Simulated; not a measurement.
No, configuration [Rn] 5f14 7s2.

Calculated with a radial shooting solver on a logarithmic mesh with Libxc functionals: non-relativistic Kohn-Sham, LDA (Slater exchange, Perdew-Wang correlation), spin-polarised, spherical densities, point nucleus; relativity is left out, which matters for an element this heavy.

Energy parts (eV):
total: -892077.45
kinetic: 891855.39
electron-nucleus: -2118091.77
Hartree: 347912.72
exchange-correlation: -13753.79

Orbitals (lengths in bohr, moments of r in powers of bohr; r(max) is where P^2 peaks):
| orbital | occ. | eigenvalue (eV) | <r> | <r^4> | r(max) |
|---|---|---|---|---|---|
| 1s | 2 | -124391.8 | 0.01482 | 2.164e-07 | 0.009845 |
| 2s | 2 | -22023.50 | 0.06178 | 0.00003328 | 0.05311 |
| 2p | 6 | -21387.49 | 0.05202 | 0.00002049 | 0.04104 |
| 3s | 2 | -5730.001 | 0.1526 | 0.001036 | 0.1426 |
| 3p | 6 | -5410.437 | 0.1443 | 0.0008887 | 0.1333 |
| 3d | 10 | -4811.298 | 0.1245 | 0.0005544 | 0.1034 |
| 4s | 2 | -1513.643 | 0.3199 | 0.01860 | 0.3070 |
| 4p | 6 | -1360.521 | 0.3176 | 0.01869 | 0.3027 |
| 4d | 10 | -1072.931 | 0.3102 | 0.01835 | 0.2888 |
| 4f | 14 | -669.6514 | 0.2906 | 0.01620 | 0.2398 |
| 5s | 2 | -326.4565 | 0.6426 | 0.2968 | 0.6138 |
| 5p | 6 | -263.2208 | 0.6640 | 0.3477 | 0.6274 |
| 5d | 10 | -150.3546 | 0.7212 | 0.5227 | 0.6596 |
| 6s | 2 | -40.6405 | 1.486 | 8.994 | 1.329 |
| 6p | 6 | -23.7767 | 1.692 | 16.30 | 1.461 |
| 5f | 14 | -15.9023 | 0.9721 | 2.757 | 0.7570 |
| 7s | 2 | -3.5006 | 4.493 | 819.1 | 3.813 |

The highest occupied level is 7s at -3.501 eV. Summed over all electrons, <r^2> = 99.76 bohr^2, which gives a Langevin (diamagnetic) susceptibility term of -79 x 10^-6 cm^3/mol. The density falls to 0.001 e/bohr^3 at r = 5.35 bohr. The electron density at the nucleus is 7.677e+05 e/bohr^3. Virial ratio -V/T = 2.00025.

Time and hardware: the run behind this took 4.2 s of wall time on one thread (processor not recorded).
